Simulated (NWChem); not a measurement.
```csv
,SMILES,formula,geometry optimised at
A,FB(C#CC)N,C3H5BFN,PBE-D3(BJ)/def2-SVP
B,NB(C)O,CH6BNO,PBE0/def2-SVP
C,[Se](F)S,HSeSF,PBE0/def2-SVP
D,COC=C=CF,C4H5FO,PBE0/def2-SVP
```

Task: Rank by dipole moment, lowest first, as NWChem gives it at TPSSh/6-31G*. Flexible species stand in one conformer each, which need not be the lowest.

Result: B (0.72 D), D (1.45 D), C (1.91 D), A (2.40 D)
